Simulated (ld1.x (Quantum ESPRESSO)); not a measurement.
LDA (PZ) ultrasoft dataset for gallium, scalar-relativistic all-electron reference.

Ga (Z = 31), ultrasoft, made with ld1.x (Quantum ESPRESSO) 7.5 (LDA (PZ), scalar-relativistic). Core [Ne], reference 3s2 3p6 3d10 4s1.5 4p1.5. Waves: 3s (bound): rcut 0.85, rcutus 0.90 bohr; 4s (bound): rcut 0.85, rcutus 0.90 bohr; 3p (bound): rcut 0.95, rcutus 1.10 bohr; 4p (bound): rcut 0.95, rcutus 1.10 bohr; 3d (bound): rcut 0.90, rcutus 1.00 bohr; 3d channel at 0.05 Ry: rcut 0.90, rcutus 1.00 bohr. Local part: all-electron potential smoothed inside 0.95 bohr (lloc = -1). Core correction: none. Augmentation charge: PSQ, inside the norm-conserving radii.

All-electron outer shells of the reference configuration (LDA (PZ), scalar-relativistic, ld1.x):

```csv
shell,level (eV),outermost node (bohr),outermost maximum (bohr)
2s,-1261.02,0.07,0.18
2p,-1099.17,–,0.15
3s,-148.42,0.27,0.56
3p,-99.64,0.24,0.56
3d,-20.36,–,0.53
4s,-9.75,0.81,1.87
4p,-3.14,0.87,2.47
```

Q: Does this generation succeed?

A: No. ld1.x (Quantum ESPRESSO) 7.5 stopped with "chargeps: negative rho": the spherical valence density built from the smooth waves and the augmentation charge turned negative at some radius.

Time and hardware: the run behind this lasted 0.09 s of wall time on one thread (processor not recorded).
